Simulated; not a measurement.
Pa53+, 38 electrons, occupied as [Kr] 4d2.

Method: scalar-relativistic Kohn-Sham, PBE, spin-unpolarised, spherical densities, point nucleus; computed with a radial shooting solver on a logarithmic mesh with Libxc functionals.

Energy parts (eV):
| part | energy |
|---|---|
| total | -682973.84 |
| kinetic | 810203.44 |
| electron-nucleus | -1613463.30 |
| Hartree | 129732.88 |
| exchange-correlation | -9446.86 |

Orbitals (lengths in bohr, moments of r in powers of bohr; r(max) is where P^2 peaks):
orbital  occ.  eigenvalue (eV)    r(max)      <r^2>
1s          2        -115895.6  0.008273  0.0002694
2s          2        -23883.47   0.04906   0.004026
2p          6        -20376.35   0.04183   0.003583
3s          2        -8027.202    0.1380    0.02521
3p          6        -7043.533    0.1403    0.02670
3d         10        -6206.732    0.1143    0.02197
4s          2        -3747.398    0.2937     0.1001
4p          6        -3385.750    0.3079     0.1101
4d          2        -3053.424    0.3019     0.1093
5s          0        -2158.139    0.5245     0.2890
5p          0        -1992.702    0.5520     0.3183

The highest occupied level is 4d at -3053.4 eV. For comparison, the ionisation energy in NIST's Atomic Spectra Database is 3119 eV (theoretical). In exact Kohn-Sham theory the highest level is minus the ionisation energy, but local and semilocal functionals leave it too shallow, through self-interaction and a potential that decays too fast; potentials with the right tail come closer. Summed over all electrons, <r^2> = 1.540 bohr^2, which gives a Langevin (diamagnetic) susceptibility term of -1.22 x 10^-6 cm^3/mol. The density falls to 0.001 e/bohr^3 at r = 0.84 bohr.

Beside tabulated values, note that spin-unpolarised runs miss the spin-polarisation part of the exchange energy of open shells, and scalar-relativistic runs lack spin-orbit coupling.

Timing: the calculation behind this took 0.12 s on one thread (processor not recorded).
